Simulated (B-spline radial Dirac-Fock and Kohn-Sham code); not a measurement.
Binding energies of Cm⁴⁴⁺ at several levels of theory

System: Cm⁴⁴⁺ in the configuration [Kr] 4d10 4f6.

The density-functional columns are spherical, spin-unpolarised Dirac-Kohn-Sham results without Breit or QED terms: −ε is minus the orbital energy of the initial state and ΔSCF the difference of two total energies. The reference in the last column comes from Dirac-Fock (average of configuration) total-energy differences with a finite nucleus, the Breit interaction including its frequency dependence, and self-energy and vacuum-polarisation corrections. All numbers are from a radial finite-basis atomic code, in eV; a selection of levels is shown. For the 1s level of heavy atoms much of the gap between ΔSCF and the reference is the Breit and QED part, -856.2 eV here; for other levels the error of the functional can be larger.

```
level    LDA −ε  LDA ΔSCF  Dirac-Fock
   1s  130136.1  130990.6    130132.7
   2s   26212.0   26398.8     26421.9
2p1/2   25416.2   25654.8     25544.4
2p3/2   20679.5   20865.4     20859.8
   3s    8059.1    8131.4      8197.6
3p1/2    7691.5    7768.7      7803.0
3p3/2    6577.2    6645.0      6690.0
3d3/2    5994.5    6073.0      6082.1
3d5/2    5773.2    5848.7      5864.2
   4s    3313.0    3351.5      3388.4
4p1/2    3144.8    3183.8      3207.1
4p3/2    2813.7    2849.3      2876.1
4d3/2    2548.2    2584.9      2590.8
4d5/2    2484.5    2520.3      2527.8
   4f    2140.7    2179.4      2177.1
```

Values without a named source are computed, but for edge energies of neutral atoms, which are taken from tables.
